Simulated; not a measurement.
C2H9BSi can be A, `CB(C)[SiH3]`, or B, `BCC[SiH3]`.

Computed with an electronic-structure code on PBE0-D4/def2-TZVP structures; ΔE is electronic, products minus reactants. CCSD(T)/CBS adds triple-zeta CCSD(T) − MP2 to the extrapolated MP2 energy (def2 sets, frozen cores). DFT in def2-TZVPP. B3LYP here is the variant with VWN-RPA as its local correlation; programs differ in this. Each species was taken in one conformer, which may not be the lowest.

Problem. Which is lower in electronic energy at CCSD(T)/CBS, and by how much? (Estimate.)

Solution. Computed: A, by 12.0 kcal/mol.

Problem. Give E(B) − E(A) in kcal/mol with B3LYP, B2PLYP, CCSD/def2-TZVPP, PBE-D4, PBE0-D4, HF/def2-TZVPP, B3LYP-D4. (Estimate.)

Solution. The calculation gave: B3LYP 13.9, B2PLYP 12.5, CCSD/def2-TZVPP 12.0, PBE-D4 15.6, PBE0-D4 14.7, HF/def2-TZVPP 11.1, B3LYP-D4 13.6. None reverses the order clearly.

Largest T1 diagnostic: 0.011.

From PBE to PBE0 (25 % exact exchange), in def2-TZVPP and without D4, E(B) − E(A) moves by −1.0 kcal/mol.

Wall-clock times of runs on species here (13 atoms): PBE-D4/def2-TZVPP single point (2 runs), 1.9 to 2.3 s each; PBE0-D4/def2-TZVP vibrational analysis, 1.8 min. They ran on 4 threads of Arm Neoverse V2. The hosts were shared, and the program was a development build.
